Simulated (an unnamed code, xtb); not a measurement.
# Ligand exchange: InH2F + MgH(NH2) → InH2(NH2) + MgHF

Gas-phase species: InH2F `[F][InH2]`, singlet; MgH(NH2), singlet; InH2(NH2), singlet; MgHF `[F][MgH]`, singlet. The partners trade F for NH2: In–F and Mg–NH2 bonds give way to In–NH2 and Mg–F.

Shapes, held fixed at every level: PBE0-D4/def2-TZVP. Programs: unnamed code, xtb 6.7.1. The zero-point and thermal change to 298 K, harmonic and unscaled (PBE0-D4/def2-TZVP), is +2.9 kJ/mol.

(1) Estimate ΔH(298 K) of this reaction.

## Answers

(1) The highest level, CCSD(T)/def2-TZVPP, gives ΔH(298 K) = -67.7 kJ/mol; the levels span -91.8 to -62.4. The column of differences is taken from that level and isn't an error. No measured value is set beside it here. For atoms past krypton def2 sets carry core potentials with scalar relativity. Outer-core shells of In, Mg are correlated, in sets that cover them unevenly. Sets without diffuse functions underbind ionic bonds of s-block metals. Core time is wall time times threads, on shared x86 and Arm servers, and rough.

```csv
level,kind,ΔH(298 K) (kJ/mol),less CCSD(T)/def2-TZVPP,core time (sum over the molecules)
GFN0-xTB,semi-empirical,-91.8,-24.1,–
PBE-D4/def2-TZVPP,GGA,-62.4,+5.3,7.5 s
B3LYP-D4/def2-TZVPP,global hybrid,-63.0,+4.7,8.8 s
r2SCAN0-D4/def2-TZVPP,global hybrid,-64.3,+3.4,11 s
wB97M-V/def2-TZVPP,range-separated hybrid,-64.1,+3.6,25 s
wB97X-V/def2-TZVPP,range-separated hybrid,-63.6,+4.1,20 s
B2PLYP/def2-TZVPP,double hybrid,-65.1,+2.6,12 s
MP2/def2-SVP,perturbation theory,-76.3,-8.6,–
CCSD(T)/def2-TZVPP,coupled cluster or CI,-67.7,0.0,–
```

Time and hardware: 55 timed runs behind this, on 1 to 2 threads of Intel Xeon Platinum 8375C (Ice Lake) or Intel Xeon Platinum 8488C (Sapphire Rapids), where recorded. Among them: PBE0-D4/def2-TZVP vibrational analysis in the unnamed code (4 runs, 3 to 6 atoms), 5.5 to 35 s each on 2 threads. Each time covers all that its run computed. Some hosts were shared, and the unnamed code was a development build.
